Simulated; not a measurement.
A set of 12 reactions (isomerisation), with CCSD(T)/CBS values in kJ/mol:

| reaction | ΔE |
| --- | --- |
| `FCCOC(F)F` → `OC(CF)C(F)F` | -9.4 |
| `CC(F)(F)OCF` → `OC(F)(CF)CF` | 37.9 |
| `C=C/C(Cl)=N/[SiH3]` → `C[Si](C)(Cl)C#N` | -281.4 |
| `F[C]1([GeH3])O[SiH2]1` → `FC1[O][GeH2][SiH2]1` | -61.0 |
| `CC(F)(F)OCF` → `OC(CF)C(F)F` | 45.2 |
| `C[SiH]([SiH3])BO` → `B[SiH2]OC[SiH3]` | 178.8 |
| `OC[SiH2]P` → `C[SiH](O)P` | -210.0 |
| `C1O[SiH2][SiH2]S1` → `O=C([SiH3])[SiH2]S` | 156.1 |
| `C=C(F)[CH2][InH2]` → `C=[CH][In]([CH3])[F]` | -169.8 |
| `O=C=NC[SiH3]` → `CO[SiH2]C#N` | -114.2 |
| `C[SiH]([SiH3])BO` → `CB[SiH](O)[SiH3]` | 54.8 |
| `C=C(C)C(C)(C)C` → `C[C@@H]1CCC[C@H]1C` | -57.7 |

Isolated molecules relaxed with PBE0-D4/def2-TZVP; ΔE leaves out vibrations. CCSD(T)/CBS is the MP2 limit (def2-TZVPP, def2-QZVPP) plus CCSD(T) − MP2 in def2-TZVPP, frozen cores. DFT in def2-TZVPP. B3LYP here is the variant with VWN-RPA as its local correlation; programs differ in this. Elements past krypton have def2 core potentials. For Ge, In outer-core shells are correlated without core-valence functions, which leaves a few kJ/mol of doubt a bond. Scalar relativity is left out up to krypton. One conformer a species, not always the lowest.

**Question.** Give the mean, mean absolute and largest difference (level minus CCSD(T)/CBS, kJ/mol) for: PBE-D4, PBE0-D4, B3LYP-D4, ωB97X-V, PBE, PBE0, B3LYP, SCS-MP2/def2-TZVPP, CCSD(T)/def2-TZVPP, MP2/def2-QZVPP, SCS-MP2/def2-QZVPP, HF/CBS(def2), MP2/CBS(def2), CCSD/CBS(def2). (An estimate is asked.)

**Answer.** Computed: 
```csv
level,mean,mean absolute,largest
PBE-D4,14.3,16.9,64.7
PBE0-D4,10.8,14.9,50.0
B3LYP-D4,7.4,10.3,31.2
ωB97X-V,4.5,8.5,24.5
PBE,13.6,17.2,64.5
PBE0,10.2,14.6,49.9
B3LYP,6.4,10.4,30.9
SCS-MP2/def2-TZVPP,-1.8,4.3,-11.1
CCSD(T)/def2-TZVPP,1.8,3.2,11.4
MP2/def2-QZVPP,-1.4,4.6,-14.5
SCS-MP2/def2-QZVPP,-3.0,4.0,-11.0
HF/CBS(def2),-3.1,12.4,-38.1
MP2/CBS(def2),-2.1,5.1,-14.3
CCSD/CBS(def2),-2.3,2.9,-7.7
```

The largest T1 diagnostic in the set is 0.016, for `O=C([SiH3])[SiH2]S` (customary mark 0.02).

CCSD(T)/CBS is a level of theory with its own doubt, and the functionals carry their triple-zeta basis error, so these figures describe this set and don't rank the functionals.

Wall times of runs on species here (10 to 21 atoms): PBE-D4/def2-TZVPP single point (21 runs), 1.2 to 7 s each on 2 to 8 threads, plus one NVIDIA H100 GPU for 2 of the runs; B3LYP-D4/def2-TZVPP single point (21 runs), 2.1 to 8 s each on 2 to 8 threads, plus one NVIDIA H100 GPU for 2 of the runs; PBE0-D4/def2-TZVP relaxation (21 runs), 14 to 69 s each on 2 to 8 threads, plus one NVIDIA H100 GPU for 2 of the runs; PBE0-D4/def2-TZVP vibrational analysis (15 runs), 83 s to 4.7 min each on 4 to 8 threads. They ran on various AMD EPYC, Arm Neoverse and Intel Xeon processors. The hosts and some GPUs were shared, and the program was a development build.
